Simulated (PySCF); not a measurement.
## NMR parameters of Ga(CNMe)Me3

Ga(CNMe)Me3, C5H12GaN, point group C1.

Geometry:
| atom | x (Å) | y (Å) | z (Å) |
| --- | --- | --- | --- |
| Ga1 | 0.011 | 0.004 | -1.100 |
| C2 | 0.025 | -0.019 | 1.081 |
| N3 | 0.006 | -0.020 | 2.244 |
| C4 | -0.023 | -0.023 | 3.651 |
| H5 | 0.486 | 0.872 | 4.035 |
| H6 | 0.483 | -0.921 | 4.032 |
| H7 | -1.066 | -0.022 | 4.000 |
| C8 | 1.976 | 0.015 | -1.452 |
| H9 | 2.151 | -0.015 | -2.540 |
| H10 | 2.485 | -0.860 | -1.017 |
| H11 | 2.464 | 0.925 | -1.068 |
| C12 | -0.985 | 1.709 | -1.392 |
| H13 | -1.057 | 1.906 | -2.475 |
| H14 | -0.477 | 2.576 | -0.939 |
| H15 | -2.014 | 1.670 | -1.000 |
| C16 | -0.982 | -1.696 | -1.429 |
| H17 | -1.987 | -1.688 | -0.978 |
| H18 | -0.443 | -2.580 | -1.052 |
| H19 | -1.116 | -1.838 | -2.515 |

GIAO calculations in PySCF on the PBE0-D3(BJ)/def2-SVP structure: isolated species, non-relativistic, equivalent atoms averaged; basis pcSseg-1 (pcSseg-2 on Ga).

Task: Give the isotropic shieldings (ppm) with B3LYP, PBE, PBE0.

Result: 
```tsv
atoms	environment	B3LYP	PBE	PBE0
Ga1	Ga bonded to 4 C	1365	1332	1394
N3	nitrogen bonded to 2 C	79.4	81.1	83.6
C2	carbon bonded to Ga, N	16.8	20.3	21.3
C4	carbon bonded to N, 3 H	153.3	154.3	158.3
C8/C12/C16	carbon bonded to Ga, 3 H	188.3	188.6	194.0
H5/H6/H7	hydrogen on a carbon bonded to N	28.07	27.88	27.97
H9/H10/H11/H13/H14/H15/H17/H18/H19	hydrogen on a carbon bonded to Ga	31.88	31.65	31.79
HOMO–LUMO gap (eV)	–	5.51	3.78	5.99
```

Task: And the chemical shifts, against references computed in the same way?

Result: 
| atoms | nucleus, reference | B3LYP | PBE | PBE0 |
| --- | --- | --- | --- | --- |
| Ga1 | $^{71}$Ga, [Ga(H2O)6]3+ | 434 | 416 | 423 |
| N3 | $^{15}$N, NH3 | 184.1 | 183.9 | 182.1 |
| C2 | $^{13}$C, TMS | 162.4 | 159.8 | 163.1 |
| C4 | $^{13}$C, TMS | 25.9 | 25.7 | 26.1 |
| C8/C12/C16 | $^{13}$C, TMS | -9.1 | -8.6 | -9.6 |
| H5/H6/H7 | $^{1}$H, TMS | 3.31 | 3.32 | 3.29 |
| H9/H10/H11/H13/H14/H15/H17/H18/H19 | $^{1}$H, TMS | -0.50 | -0.45 | -0.52 |

Task: Which part of the shielding of Ga1 depends on the functional?

Result: Diamagnetic: B3LYP 2643, PBE 2644, PBE0 2644 ppm; paramagnetic: B3LYP -1278, PBE -1312, PBE0 -1250 ppm. The diamagnetic part, set mainly by inner electrons, hardly moves; the paramagnetic part goes with low-lying magnetically allowed excitations and carries the spread.

Task: What couplings does PBE/pcJ-1 (pcSseg-1 on Ga) (spin–dipole term only in couplings to heteroatoms) give?

Result: $^{1}J$(C4,H5) = 137.8, $^{1}J$(C8,H9) = 117.8, $^{1}J$(C2,N3) = -17.4, $^{1}J$(N3,C4) = -12.8, $^{2}J$(H5,H6) = -14.7, $^{2}J$(H9,H10) = -11.5, $^{2}J$(C2,C4) = -6.5, $^{2}J$(C2,C8) = 6.3, $^{2}J$(C8,C12) = 5.3, $^{2}J$(N3,H5) = 2.2, $^{3}J$(C2,H5) = 3.6, $^{3}J$(C2,H9) = 3.3 Hz (averaged over equivalent pairs; isotopes $^{13}$C, $^{1}$H, $^{15}$N).

Relativistic effects, spin–orbit coupling among them, are left out; they matter for Ga and for the light atoms bonded to it. Experimental scales use liquid or dissolved standards, which lie at an offset from isolated NH3 (liquid NH3: subtract about 20 ppm). Unscaled 15N shifts of sp2 nitrogen come out 20 to 40 ppm too high even then.

Wall times with 19 atoms in the input: B3LYP/pcSseg-1 Ga:pcSseg-2 NMR shielding, 1.9 min; PBE/pcSseg-1 Ga:pcSseg-2 NMR shielding, 2.6 min; PBE0/pcSseg-1 Ga:pcSseg-2 NMR shielding, 2.7 min; PBE/pcJ-1 Ga:pcSseg-1 indirect spin-spin coupling, 3.4 min. They ran on one thread of Intel Xeon at 2.5 GHz. The times give a sense of scale, and aren't a controlled comparison. The hosts were shared with other jobs.
